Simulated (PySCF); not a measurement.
PySCF job for CH₉NSi₂, SMILES C[Si@@H](N)[SiH3], ωB97X/def2-TZVP. Geometry: PBE0-D3(BJ)/def2-SVP. The structure was generated by enumeration; whether it is a known compound was not checked. Other conformers were not sampled.

```python
import numpy as np
from pyscf import gto, scf, dft, lo
from pyscf.data import radii
from pyscf.prop.polarizability import rks as pol

mol = gto.M(
    atom='''
    C    -1.16655612   -1.56740776    0.53569237
    Si   -0.55617235   -0.02693244   -0.34610051
    N    -1.40015224    1.36521150    0.27721539
    Si    1.78769549    0.11896130   -0.10954738
    H    -2.25871748   -1.65874460    0.43143408
    H    -0.92546128   -1.52820761    1.60977104
    H    -0.69553858   -2.47105854    0.11871886
    H    -0.87358950   -0.08912485   -1.80842498
    H    -1.29276691    1.59146098    1.26114552
    H    -1.37604410    2.21836983   -0.27189402
    H     2.32572769    1.33212373   -0.80653136
    H     2.14788479    0.24414935    1.34197561
    H     2.50758381   -1.07940641   -0.65178622
    ''',
    basis='def2-TZVP',
    charge=0,
    spin=0,
    max_memory=1600,
    verbose=4,
)
mf = dft.RKS(mol, xc='wb97x').density_fit(auxbasis='def2-universal-jkfit')
mf.grids.level = 3
mf.conv_tol = 1e-10
mf.max_cycle = 100
mf.kernel()
mf.analyze()

dm = mf.make_rdm1()
dma, dmb = (dm[0], dm[1]) if dm.ndim == 3 else (dm / 2, dm / 2)
S, Zs, sl = mol.intor('int1e_ovlp'), mol.atom_charges(), mol.aoslice_by_atom()[:, 2:]
def atom_sum(d, blocks=sl):
    return np.array([d[p0:p1].sum() for p0, p1 in blocks])
pop = {'Mulliken': (atom_sum(np.diag(dma @ S)), atom_sum(np.diag(dmb @ S)))}
for name, c in (('lowdin', lo.orth_ao(mol, 'lowdin', pre_orth_ao=None)), ('meta_lowdin', lo.orth_ao(mol, 'meta_lowdin'))):
    c = S @ c
    pop[name] = (atom_sum(np.diag(c.T @ dma @ c)), atom_sum(np.diag(c.T @ dmb @ c)))
orbo = mf.mo_coeff[:, mf.mo_occ > 0]
c = S @ lo.vec_lowdin(lo.iao.iao(mol, orbo), S)
ref = lo.iao.reference_mol(mol).aoslice_by_atom()[:, 2:]
pop['IAO'] = (atom_sum(np.diag(c.T @ dma @ c), ref), atom_sum(np.diag(c.T @ dmb @ c), ref))
for name, (a, b) in pop.items():
    print(name, 'charges', (Zs - a - b).round(4), 'spin', (a - b).round(4))
PS, RS = (dma + dmb) @ S, (dma - dmb) @ S
mayer = np.array([[(PS[a:b, c:d] * PS[c:d, a:b].T + RS[a:b, c:d] * RS[c:d, a:b].T).sum() for c, d in sl] for a, b in sl])
c = S @ lo.orth_ao(mol, 'lowdin', pre_orth_ao=None)
wa, wb = c.T @ dma @ c, c.T @ dmb @ c
wiberg = np.array([[2 * (wa[a:b, e:f]**2 + wb[a:b, e:f]**2).sum() for e, f in sl] for a, b in sl])
for i in range(mol.natm):
    for j in range(i):
        if max(mayer[i, j], wiberg[i, j]) > 0.1:
            print(f'bond order {mol.atom_symbol(j)}{j + 1}-{mol.atom_symbol(i)}{i + 1}: Mayer {mayer[i, j]:.3f}, Wiberg (Lowdin) {wiberg[i, j]:.3f}')
# multipoles about the centre of nuclear charge
Zn = np.array([gto.charge(mol.atom_pure_symbol(i)) for i in range(mol.natm)])
O = Zn @ mol.atom_coords() / Zn.sum()
R = mol.atom_coords() - O
with mol.with_common_orig(O):
    r, rr = mol.intor('int1e_r'), mol.intor('int1e_rr').reshape(3, 3, mol.nao, mol.nao)
dip = (Zs @ R - np.einsum('xij,ij->x', r, dma + dmb)) * 2.541746473
q2 = np.einsum('a,ax,ay->xy', Zs, R, R) - np.einsum('xyij,ij->xy', rr, dma + dmb)
quad = (1.5 * q2 - 0.5 * np.trace(q2) * np.eye(3)) * 1.3450342
print('dipole / D', dip.round(4), 'traceless quadrupole (Buckingham) / D A', quad.round(4))
# charges fitted to the electrostatic potential on shells of 1.4 to 2.0 van der Waals radii
rv = radii.VDW[Zn]
leb = dft.LebedevGrid.MakeAngularGrid(50)[:, :3]
pts = np.vstack([p for s in (1.4, 1.6, 1.8, 2.0) for i in range(mol.natm) for p in [mol.atom_coord(i) + s * rv[i] * leb]
                 for p in [p[(np.linalg.norm(p[:, None] - mol.atom_coords(), axis=2) >= s * rv - 1e-6).all(1)]]])
A = 1 / np.linalg.norm(pts[:, None] - mol.atom_coords(), axis=2)
V = A @ Zs - np.hstack([np.einsum('gij,ij->g', mol.intor('int1e_grids', grids=p), dma + dmb) for p in np.array_split(pts, 40)])
n = mol.natm
esp = np.linalg.solve(np.block([[A.T @ A, np.ones((n, 1))], [np.ones((1, n)), np.zeros((1, 1))]]), np.r_[A.T @ V, mol.charge])[:n]
print('ESP charges', esp.round(4))
p = pol.Polarizability(mf)
p.max_cycle_cphf = 60
try:
    alpha = p.polarizability()
except RuntimeError as err:
    print('polarisability failed:', err)
```

Program output:

```
PySCF version 2.14.0

[INPUT] verbose = 4
[INPUT] num. atoms = 13
[INPUT] num. electrons = 50
[INPUT] charge = 0
[INPUT] spin (= nelec alpha-beta = 2S) = 0
[INPUT] symmetry False subgroup None
[INPUT] Mole.unit = angstrom
[INPUT] Symbol           X                Y                Z      unit          X                Y                Z       unit  Magmom
[INPUT]  1 C     -1.166556120000  -1.567407760000   0.535692370000 AA   -2.204471575735  -2.961971391918   1.012311866319 Bohr   0.0
[INPUT]  2 Si    -0.556172350000  -0.026932440000  -0.346100510000 AA   -1.051013419556  -0.050894935466  -0.654035175472 Bohr   0.0
[INPUT]  3 N     -1.400152240000   1.365211500000   0.277215390000 AA   -2.645904266296   2.579875837107   0.523861164614 Bohr   0.0
[INPUT]  4 Si     1.787695490000   0.118961300000  -0.109547380000 AA    3.378254870220   0.224804276422  -0.207014545864 Bohr   0.0
[INPUT]  5 H     -2.258717480000  -1.658744600000   0.431434080000 AA   -4.268357429968  -3.134573004601   0.815292252004 Bohr   0.0
[INPUT]  6 H     -0.925461280000  -1.528207610000   1.609771040000 AA   -1.748868358089  -2.887893844376   3.042026388856 Bohr   0.0
[INPUT]  7 H     -0.695538580000  -2.471058540000   0.118718860000 AA   -1.314377425269  -4.669623878368   0.224346131221 Bohr   0.0
[INPUT]  8 H     -0.873589500000  -0.089124850000  -1.808424980000 AA   -1.650844900296  -0.168421557393  -3.417427929022 Bohr   0.0
[INPUT]  9 H     -1.292766910000   1.591460980000   1.261145520000 AA   -2.442975402800   3.007425390132   2.383219636022 Bohr   0.0
[INPUT] 10 H     -1.376044100000   2.218369830000  -0.271894020000 AA   -2.600346484324   4.192111421698  -0.513805232707 Bohr   0.0
[INPUT] 11 H      2.325727690000   1.332123730000  -0.806531360000 AA    4.394988374417   2.517349013734  -1.524123381273 Bohr   0.0
[INPUT] 12 H      2.147884790000   0.244149350000   1.341975610000 AA    4.058914000219   0.461375404991   2.535966368746 Bohr   0.0
[...]
MO #138 energy= 2.47289553159978   occ= 0
MO #139 energy= 2.47758412914621   occ= 0
MO #140 energy= 2.50148030789826   occ= 0
MO #141 energy= 2.54902554508538   occ= 0
MO #142 energy= 2.5710005844286    occ= 0
MO #143 energy= 2.58704409942863   occ= 0
MO #144 energy= 2.60829528182084   occ= 0
MO #145 energy= 2.67151172392782   occ= 0
MO #146 energy= 2.69100445454561   occ= 0
MO #147 energy= 2.69942978059321   occ= 0
MO #148 energy= 2.72645807585734   occ= 0
MO #149 energy= 2.75990414130546   occ= 0
MO #150 energy= 2.89120583894634   occ= 0
MO #151 energy= 2.93447035115464   occ= 0
MO #152 energy= 2.96561340531966   occ= 0
MO #153 energy= 2.971315375806     occ= 0
MO #154 energy= 3.00124346969945   occ= 0
MO #155 energy= 3.22024789022841   occ= 0
MO #156 energy= 3.25034224572954   occ= 0
MO #157 energy= 3.28252871890581   occ= 0
MO #158 energy= 3.33184032724143   occ= 0
MO #159 energy= 3.39278323645852   occ= 0
MO #160 energy= 3.42928316394418   occ= 0
MO #161 energy= 3.4348287991393    occ= 0
MO #162 energy= 3.51013059529156   occ= 0
MO #163 energy= 3.66104567437174   occ= 0
MO #164 energy= 3.67229769910967   occ= 0
MO #165 energy= 3.69917081124901   occ= 0
MO #166 energy= 4.21046101148976   occ= 0
MO #167 energy= 4.25395261423448   occ= 0
MO #168 energy= 4.33542161037493   occ= 0
MO #169 energy= 4.34020599898804   occ= 0
MO #170 energy= 4.38683581798811   occ= 0
MO #171 energy= 4.43675554633774   occ= 0
MO #172 energy= 4.47045835442033   occ= 0
MO #173 energy= 4.53370111999086   occ= 0
MO #174 energy= 4.83761110510826   occ= 0
MO #175 energy= 4.85083005760653   occ= 0
MO #176 energy= 4.97215848300356   occ= 0
MO #177 energy= 5.12179962345537   occ= 0
MO #178 energy= 5.15263650165229   occ= 0
MO #179 energy= 5.42370970465696   occ= 0
MO #180 energy= 5.75933015987213   occ= 0
MO #181 energy= 6.28677763083318   occ= 0
MO #182 energy= 6.29767564253691   occ= 0
MO #183 energy= 6.36079778843557   occ= 0
MO #184 energy= 6.47139664387772   occ= 0
MO #185 energy= 6.57438975693335   occ= 0
MO #186 energy= 6.75889560924701   occ= 0
MO #187 energy= 10.6631575801311   occ= 0
MO #188 energy= 11.4782769507728   occ= 0
MO #189 energy= 22.2609205733884   occ= 0
MO #190 energy= 31.7631532787592   occ= 0
 ** Mulliken pop on meta-lowdin orthogonal AOs  **
 ** Mulliken pop  **
pop of  0 C 1s            1.99991
pop of  0 C 2s            1.07001
pop of  0 C 3s            0.00133
pop of  0 C 4s            0.00249
pop of  0 C 5s            0.00018
pop of  0 C 2px           1.14936
pop of  0 C 2py           1.20134
pop of  0 C 2pz           1.15608
pop of  0 C 3px           0.00177
pop of  0 C 3py           0.00139
pop of  0 C 3pz           0.00213
pop of  0 C 4px           0.00042
pop of  0 C 4py           0.00067
pop of  0 C 4pz           0.00032
pop of  0 C 3dxy          0.00095
pop of  0 C 3dyz          0.00110
pop of  0 C 3dz^2         0.00093
pop of  0 C 3dxz          0.00078
pop of  0 C 3dx2-y2       0.00089
pop of  0 C 4dxy          0.00028
pop of  0 C 4dyz          0.00022
pop of  0 C 4dz^2         0.00051
pop of  0 C 4dxz          0.00008
pop of  0 C 4dx2-y2       0.00037
pop of  0 C 4f-3          0.00004
pop of  0 C 4f-2          0.00005
pop of  0 C 4f-1          0.00007
pop of  0 C 4f+0          0.00078
pop of  0 C 4f+1          0.00028
pop of  0 C 4f+2          0.00014
pop of  0 C 4f+3          0.00083
pop of  1 Si 1s           1.99999
pop of  1 Si 2s           1.99970
pop of  1 Si 3s           1.00906
pop of  1 Si 4s           0.00204
pop of  1 Si 5s           0.00027
pop of  1 Si 2px          1.99986
pop of  1 Si 2py          1.99986
pop of  1 Si 2pz          1.99986
pop of  1 Si 3px          0.80556
pop of  1 Si 3py          0.61122
pop of  1 Si 3pz          0.77491
pop of  1 Si 4px          0.01137
pop of  1 Si 4py          0.00571
pop of  1 Si 4pz          0.00591
pop of  1 Si 5px          0.00060
pop of  1 Si 5py          0.00151
pop of  1 Si 5pz          0.00072
pop of  1 Si 6px          0.00004
pop of  1 Si 6py          0.00014
pop of  1 Si 6pz          0.00007
pop of  1 Si 3dxy         0.00677
pop of  1 Si 3dyz         0.00748
pop of  1 Si 3dz^2        0.01126
pop of  1 Si 3dxz         0.00241
pop of  1 Si 3dx2-y2      0.02061
pop of  1 Si 4dxy         0.00208
pop of  1 Si 4dyz         0.00115
pop of  1 Si 4dz^2        0.00279
pop of  1 Si 4dxz         0.00107
pop of  1 Si 4dx2-y2      0.00165
pop of  1 Si 4f-3         0.00057
pop of  1 Si 4f-2         0.00016
pop of  1 Si 4f-1         0.00007
pop of  1 Si 4f+0         0.00084
pop of  1 Si 4f+1         0.00048
pop of  1 Si 4f+2         0.00023
pop of  1 Si 4f+3         0.00101
pop of  2 N 1s            1.99993
pop of  2 N 2s            1.33628
pop of  2 N 3s            0.00206
pop of  2 N 4s            0.00172
pop of  2 N 5s            0.00010
pop of  2 N 2px           1.76366
pop of  2 N 2py           1.34586
pop of  2 N 2pz           1.24515
pop of  2 N 3px           0.02938
pop of  2 N 3py           0.00226
pop of  2 N 3pz           0.00127
pop of  2 N 4px           0.00140
pop of  2 N 4py           0.00089
pop of  2 N 4pz           0.00063
pop of  2 N 3dxy          0.00202
pop of  2 N 3dyz          0.00091
pop of  2 N 3dz^2         0.00134
pop of  2 N 3dxz          0.00124
pop of  2 N 3dx2-y2       0.00202
pop of  2 N 4dxy          0.00029
pop of  2 N 4dyz          0.00016
pop of  2 N 4dz^2         0.00009
pop of  2 N 4dxz          0.00017
pop of  2 N 4dx2-y2       0.00019
pop of  2 N 4f-3          0.00032
pop of  2 N 4f-2          0.00009
pop of  2 N 4f-1          0.00019
pop of  2 N 4f+0          0.00055
pop of  2 N 4f+1          0.00009
pop of  2 N 4f+2          0.00031
pop of  2 N 4f+3          0.00032
pop of  3 Si 1s           1.99999
pop of  3 Si 2s           1.99969
pop of  3 Si 3s           1.12151
pop of  3 Si 4s           0.00212
pop of  3 Si 5s           0.00022
pop of  3 Si 2px          1.99986
pop of  3 Si 2py          1.99985
pop of  3 Si 2pz          1.99985
pop of  3 Si 3px          0.95400
pop of  3 Si 3py          0.84514
pop of  3 Si 3pz          0.83977
pop of  3 Si 4px          0.00789
pop of  3 Si 4py          0.00754
pop of  3 Si 4pz          0.00740
pop of  3 Si 5px          0.00049
pop of  3 Si 5py          0.00048
pop of  3 Si 5pz          0.00046
pop of  3 Si 6px          0.00002
pop of  3 Si 6py          0.00005
pop of  3 Si 6pz          0.00004
pop of  3 Si 3dxy         0.00393
pop of  3 Si 3dyz         0.00620
pop of  3 Si 3dz^2        0.00985
pop of  3 Si 3dxz         0.00161
pop of  3 Si 3dx2-y2      0.01132
pop of  3 Si 4dxy         0.00201
pop of  3 Si 4dyz         0.00083
pop of  3 Si 4dz^2        0.00129
pop of  3 Si 4dxz         0.00136
pop of  3 Si 4dx2-y2      0.00055
pop of  3 Si 4f-3         0.00025
pop of  3 Si 4f-2         0.00013
pop of  3 Si 4f-1         0.00007
pop of  3 Si 4f+0         0.00090
pop of  3 Si 4f+1         0.00040
pop of  3 Si 4f+2         0.00019
pop of  3 Si 4f+3         0.00124
pop of  4 H 1s            0.86366
pop of  4 H 2s            0.00397
pop of  4 H 3s            0.00214
pop of  4 H 2px           0.00070
pop of  4 H 2py           0.00006
pop of  4 H 2pz           0.00003
pop of  5 H 1s            0.87215
pop of  5 H 2s            0.00349
pop of  5 H 3s            0.00205
pop of  5 H 2px           0.00005
pop of  5 H 2py           0.00008
pop of  5 H 2pz           0.00073
pop of  6 H 1s            0.86647
pop of  6 H 2s            0.00347
pop of  6 H 3s            0.00205
pop of  6 H 2px           0.00013
pop of  6 H 2py           0.00060
pop of  6 H 2pz           0.00013
pop of  7 H 1s            1.11262
pop of  7 H 2s            0.00238
pop of  7 H 3s            0.00065
pop of  7 H 2px           0.00025
pop of  7 H 2py           0.00013
pop of  7 H 2pz           0.00369
pop of  8 H 1s            0.76000
pop of  8 H 2s            0.00492
pop of  8 H 3s            0.00364
pop of  8 H 2px           0.00165
pop of  8 H 2py           0.00025
pop of  8 H 2pz           0.00069
pop of  9 H 1s            0.75452
pop of  9 H 2s            0.00505
pop of  9 H 3s            0.00368
pop of  9 H 2px           0.00167
pop of  9 H 2py           0.00060
pop of  9 H 2pz           0.00030
pop of  10 H 1s           1.08140
pop of  10 H 2s           0.00218
pop of  10 H 3s           0.00046
pop of  10 H 2px          0.00053
pop of  10 H 2py          0.00238
pop of  10 H 2pz          0.00081
pop of  11 H 1s           1.08558
pop of  11 H 2s           0.00205
pop of  11 H 3s           0.00052
pop of  11 H 2px          0.00026
pop of  11 H 2py          0.00005
pop of  11 H 2pz          0.00339
pop of  12 H 1s           1.08096
pop of  12 H 2s           0.00225
pop of  12 H 3s           0.00058
pop of  12 H 2px          0.00095
pop of  12 H 2py          0.00236
pop of  12 H 2pz          0.00050
 [note: PySCF takes these on meta-Lowdin orbitals]
 ** Mulliken atomic charges  **
charge of    0C =     -0.59571
charge of    1Si =      0.71099
charge of    2N =     -0.74088
charge of    3Si =      0.17149
charge of    4H =      0.12943
charge of    5H =      0.12145
charge of    6H =      0.12715
charge of    7H =     -0.11972
charge of    8H =      0.22885
charge of    9H =      0.23418
charge of   10H =     -0.08777
charge of   11H =     -0.09185
charge of   12H =     -0.08760
Dipole moment(X, Y, Z, Debye): -0.51270,  0.52227,  0.65143
Mulliken charges [-0.4823  0.3632 -0.6418  0.0497  0.1401  0.129   0.1327 -0.0438  0.2348
  0.2391 -0.0394 -0.0436 -0.0375] spin [0. 0. 0. 0. 0. 0. 0. 0. 0. 0. 0. 0. 0.]
lowdin charges [-0.4547  0.0647 -0.276   0.1181  0.1303  0.1276  0.1301 -0.0304  0.1552
  0.1569 -0.0403 -0.0413 -0.0403] spin [0. 0. 0. 0. 0. 0. 0. 0. 0. 0. 0. 0. 0.]
meta_lowdin charges [-0.5957  0.711  -0.7409  0.1715  0.1294  0.1214  0.1271 -0.1197  0.2288
  0.2342 -0.0878 -0.0918 -0.0876] spin [0. 0. 0. 0. 0. 0. 0. 0. 0. 0. 0. 0. 0.]
IAO charges [-0.7278  0.8501 -0.8656  0.2597  0.1577  0.1492  0.155  -0.1478  0.2614
  0.2669 -0.1176 -0.1223 -0.1189] spin [0. 0. 0. 0. 0. 0. 0. 0. 0. 0. 0. 0. 0.]
bond order C1-Si2: Mayer 0.969, Wiberg (Lowdin) 1.214
bond order Si2-N3: Mayer 1.089, Wiberg (Lowdin) 1.484
bond order Si2-Si4: Mayer 0.945, Wiberg (Lowdin) 1.086
bond order C1-H5: Mayer 0.953, Wiberg (Lowdin) 0.901
bond order C1-H6: Mayer 0.951, Wiberg (Lowdin) 0.903
bond order C1-H7: Mayer 0.952, Wiberg (Lowdin) 0.902
bond order Si2-H8: Mayer 0.957, Wiberg (Lowdin) 0.898
bond order N3-H9: Mayer 0.921, Wiberg (Lowdin) 0.959
bond order N3-H10: Mayer 0.925, Wiberg (Lowdin) 0.958
bond order Si4-H11: Mayer 0.959, Wiberg (Lowdin) 0.965
bond order Si4-H12: Mayer 0.950, Wiberg (Lowdin) 0.963
bond order Si4-H13: Mayer 0.950, Wiberg (Lowdin) 0.966
dipole / D [-0.5127  0.5223  0.6514] traceless quadrupole (Buckingham) / D A [[-7.4857 -0.882  -1.0094]
 [-0.882   5.6884  0.645 ]
 [-1.0094  0.645   1.7973]]
ESP charges [-0.7122  0.8116 -1.0321 -0.1982  0.1858  0.1902  0.1601 -0.1522  0.3855
  0.3703 -0.0098 -0.0042  0.0052]
Isotropic polarizability 76.7816937317
Polarizability anisotropy 15.3558688605
```

The run converged. Polarizabilities are in bohr³. The anisotropy PySCF prints is formed from the diagonal elements of the tensor only; the off-diagonal elements are not zero in these axes, so the rotationally invariant anisotropy is somewhat larger.
